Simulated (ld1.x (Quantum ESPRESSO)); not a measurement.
**americium: excitation energies, all-electron against ultrasoft**

Am, ultrasoft, made with ld1.x (Quantum ESPRESSO) 7.5 (PBE, scalar-relativistic). Core [Xe] 4f14 5d10, reference 5f7 6s2 6p6 6d0 7s1 7p0 (charge +1). Waves: 6s (bound): rcut 2.05, rcutus 2.80 bohr; 7s (bound): rcut 2.05, rcutus 2.80 bohr; 6p (bound): rcut 2.80, rcutus 3.75 bohr; 7p (bound, empty): rcut 2.80, rcutus 3.75 bohr; 6d (bound, empty): rcut 3.15, rcutus 3.70 bohr; 6d channel at 0.6 Ry: rcut 3.15, rcutus 3.70 bohr; 5f (bound): rcut 1.40, rcutus 1.50 bohr; 5f channel at 0.2 Ry: rcut 1.40, rcutus 1.50 bohr. Local part: all-electron potential smoothed inside 2.25 bohr (lloc = -1). Core correction: Bessel-smoothed model core, default radius (core density twice the valence density). Augmentation charge: PSQ, inside the norm-conserving radii.

Energies are relative to the spin-unpolarised reference configuration 5f7 6s2 6p6 6d0 7s1 7p0; without spin polarisation the order of configurations can differ from experiment. Not all tests gave a result: test run stopped at test 6 of 7 (negative rho), 1 before it not solved. Left out of the table: 5f6 6s2 6p6 6d0 7s0 7p0 (solver errors, printed error -2004 eV).

Its overlap operator is not positive definite in a basis up to 400 Ry (lowest eigenvalue d -0.62), so the file is unfit for use: the generalised eigenproblem breaks down once the basis is large enough, and its test numbers describe a broken file.

```
      valence configuration  charge  ΔE all-electron (eV)  error AE − PS (meV)
    5f7 6s2 6p6 6d0 7s2 7p0       0                -6.392                 +5.5
    5f7 6s2 6p6 6d0 7s0 7p0      +2                11.876                 -9.0
5f7 6s2 6p6 6d0.5 7s1.5 7p0       0                -5.036                 +8.0
    5f7 6s1 6p6 6d0 7s2 7p0      +1                49.636                  -99
```

Levels in the configuration 5f7 6s2 6p6 6d0.5 7s1.5 7p0:

```csv
level,all-electron (eV),pseudo (eV)
5f,-2.300,-2.261
6s,-50.568,-50.532
6p,-22.628,-22.621
6d,-1.076,-1.086
7s,-3.800,-3.806
```

These tests converged, but a pseudo level misses the all-electron one widely, so the file describes the atom poorly there or has found another state: 5f7 6s2 6p6 6d0 7s0 7p0: empty 7p by 5.3 eV (a node warning on the way).

The ghost test of this file was not conclusive.

The run behind this took 4 s of wall time on one thread (processor not recorded).
